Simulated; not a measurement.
Calculated with an electronic-structure code (gas phase, PBE0-D4/def2-TZVP geometries, no zero-point term in ΔE). CCSD(T)/CBS is the MP2 limit (def2-TZVPP, def2-QZVPP) plus CCSD(T) − MP2 in def2-TZVPP, frozen cores. DFT in def2-TZVPP. Each species was taken in one conformer, which may not be the lowest.

Consider the formal exchange of groups at a C–Si bond: `C[Si](C)(F)F` + `NB(F)[SiH3]` → `C[SiH2]B(N)F` + `C[SiH](F)F`.

(1) Is it downhill or uphill in electronic energy at CCSD(T)/CBS, and by how much? (An estimate is asked.)

(2) What do these levels give: PBE0-D4, CAM-B3LYP-D4, PBE0, HF/def2-SVP, HF/def2-TZVPP, MP2/def2-QZVPP? (Estimate.)

Largest T1 diagnostic among the species: 0.013.

Answers

(1) The program gave: Uphill: ΔE = +0.18 eV.

(2) The calculation gave: PBE0-D4 0.20, CAM-B3LYP-D4 0.20, PBE0 0.19, HF/def2-SVP 0.20, HF/def2-TZVPP 0.17, MP2/def2-QZVPP 0.16 eV.

Leaving LDA and LC-ωPBE aside and taking each functional with its dispersion term where it has one, the values, not all of them listed here, spread over 0.05 eV, from B2PLYP to B97M-V. LDA lies +0.04 eV from PBE without D4.

Wall-clock times of runs on species here (8 to 12 atoms): LC-wPBE/def2-TZVPP single point (3 runs), 2.1 to 2.4 s each; PBE0-D4/def2-TZVP vibrational analysis (4 runs), 89 s to 2.1 min each. They ran on 2 to 4 threads of various AMD EPYC, Arm Neoverse and Intel Xeon processors. The hosts were shared, so the times are rough. The program was a development build.
